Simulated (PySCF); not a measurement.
Isomers of C7H8.

All values: B3LYP/def2-SVPD (PySCF) at PBE0-D3(BJ)/def2-SVP geometries, gas phase, one conformer each. Core orbitals are frozen in the response; Δα² is half the sum of the squared differences of the principal polarisabilities.

(1) Rank by mean static polarisability, highest first.
A. quadricyclane, `C1[C@H]2[C@@H]3[C@H]2[C@@H]2[C@H]1[C@H]32`
B. spiro[2.4]hepta-4,6-diene, `C1=CC2(C=C1)CC2`
C. `C[C@@]12C=C[C@H]3[C@@H]1[C@H]32`
D. `[CH:1]1=[CH:2][CH:3]=[CH:4][CH2:5][CH:6]=[CH:7]1` with C1–C2–C3–C4 -32°, C3–C4–C5–C6 68°, C4–C5–C6–C7 -68°, C2–C1–C7–C6 32°

(2) Rank by polarisability anisotropy Δα, lowest first.
A. `Cc1ccccc1`
B. quadricyclane (`C1[C@H]2[C@@H]3[C@H]2[C@@H]2[C@H]1[C@H]32`)
C. `[CH:1]1=[CH:2][CH:3]=[CH:4][CH2:5][CH:6]=[CH:7]1` with C1–C2–C3–C4 -32°, C3–C4–C5–C6 68°, C4–C5–C6–C7 -68°, C2–C1–C7–C6 32°
D. `C[C@@]12C=C[C@H]3[C@@H]1[C@H]32`
E. `C1=C[C@H]2C=C[C@@H]1C2`

(3) Rank by vertical ionisation energy (ΔSCF), lowest first.
A. `Cc1ccccc1`
B. `C[C@@]12C=C[C@H]3[C@@H]1[C@H]32`
C. `C1=CC2(C=C1)CC2`
D. `[C@H]12C=C[C@H](C1)C=C2`

Results:

(1) D (12.26 Å³), B (11.76 Å³), C (10.89 Å³), A (10.20 Å³).

(2) B (0.86 Å³), E (1.88 Å³), D (2.93 Å³), C (5.57 Å³), A (6.81 Å³).

(3) C (8.10 eV), B (8.28 eV), D (8.45 eV), A (8.83 eV).

All values together:

```
                                   SMILES  μ (D)  HOMO (eV)  LUMO (eV)  α (Å³)  Δα (Å³)  ΔSCF removal energy (eV)
                                Cc1ccccc1   0.38      -6.76      -0.44   12.06     6.81                      8.83
C1[C@H]2[C@@H]3[C@H]2[C@@H]2[C@H]1[C@H]32   0.03      -6.23       0.64   10.20     0.86                      8.46
                   C1=C[C@H]2C=C[C@@H]1C2   0.05      -6.28      -0.60   10.80     1.88                      8.45
          C[C@@]12C=C[C@H]3[C@@H]1[C@H]32   0.94      -6.04      -0.04   10.89     2.93                      8.28
                             C1=CC=CCC=C1   0.33      -6.22      -1.24   12.26     5.57                      8.26
                          C1=CC2(C=C1)CC2   1.12      -5.96      -0.86   11.76     5.50                      8.10
```

Conformers: `[CH:1]1=[CH:2][CH:3]=[CH:4][CH2:5][CH:6]=[CH:7]1` with C1–C2–C3–C4 -32°, C3–C4–C5–C6 68°, C4–C5–C6–C7 -68°, C2–C1–C7–C6 32°.

Q: By how much does the ΔSCF value exceed −ε(HOMO) over the species that have both?

A: By 2.04 to 2.24 eV, 2.15 eV on average, over 6 species.

Timing: 6 timed runs behind this (TDDFT B3LYP/def2-SVPD; inputs of 15 atoms) needed 54 to 92 s of wall time each (median 81 s), on one thread of Intel Xeon Platinum 8488C (where recorded). Some hosts were shared with other jobs, which can slow a run.
